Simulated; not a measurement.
Isolated molecules relaxed with PBE0-D4/def2-TZVP; ΔE leaves out vibrations. CCSD(T)/CBS adds triple-zeta CCSD(T) − MP2 to the extrapolated MP2 energy (def2 sets, frozen cores). This one scheme is used for every species. DFT in def2-TZVPP. HSE06 is defined as in plane-wave codes. One conformer a species, not always the lowest.

`[AlH2][BH]Cl` + `N=CO` → `N=C[O][AlH2]` + `BCl`  (cleavage of the Al–B bond)

`[AlH2][BH]Cl`:

Z-matrix (Å, degrees):
```
Al
B 1 2.129
H 1 1.591 2 120.5
H 1 1.591 2 120.6 3 -178.0
Cl 2 1.756 1 117.3 3 88.7
H 2 1.197 1 129.0 3 -91.3
```

`N=CO`:

Z-matrix (Å, degrees):
```
C
O 1 1.336
N 1 1.258 2 122.1
H 1 1.092 2 110.5 3 -180.0
H 2 0.968 1 106.6 3 -0.0
H 3 1.014 1 111.3 2 180.0
```

`N=C[O][AlH2]`:

Cartesian coordinates in Å:
```
N -0.425 -1.616 0.977
C -0.559 -1.177 -0.195
O -0.453 0.085 -0.632
Al 0.546 1.438 -0.334
H -0.197 -0.872 1.638
H -0.814 -1.871 -0.998
H 0.123 2.750 -1.090
H 1.780 1.264 0.633
```

`BCl`:

Z-matrix (Å, degrees):
```
B
Cl 1 1.733
H 1 1.190 2 118.1
H 1 1.190 2 118.1 3 180.0
```

```csv
level,ΔE (eV)
BLYP,-1.56
r2SCANh,-1.55
HSE06,-1.41
SCS-MP2/def2-QZVPP,-1.68
```

What does CCSD(T)/CBS give? (An estimate is asked.)

The program gave: -1.57 eV. The listed levels differ from it by 0.01, 0.02, 0.16, -0.11 eV.

Largest T1 diagnostic among the species: 0.015.

From PBE to PBE0 (25 % exact exchange), in def2-TZVPP and without D4, ΔE moves by −0.05 eV. Leaving LDA and LC-ωPBE aside and taking each functional with its dispersion term where it has one, the values, not all of them listed here, spread over 0.28 eV, from BHLYP-D4 to PBE-D4.

CCSD(T)/CBS has its own doubt, a few kJ/mol and more with outer-core shells, so smaller differences from it don't rank the levels.

Wall times of runs on species here (4 to 8 atoms): PBE-D4/def2-TZVPP single point (4 runs), 0.6 to 2.6 s each; BHLYP-D4/def2-TZVPP single point (4 runs), 0.6 to 2.8 s each; LC-wPBE/def2-TZVPP single point (3 runs), 0.9 to 2.6 s each; PBE0-D4/def2-TZVP relaxation (4 runs), 3.1 s to 1.9 min each; MP2/def2-QZVPP single point (2 runs), 8.5 to 16 s each; CCSD(T)/def2-QZVPP single point (2 runs), 6.5 s to 9.2 min each. They ran on 2 threads of Arm Neoverse V1 or Arm Neoverse V2 (where recorded). Some hosts were shared with other jobs. The program was a development build.
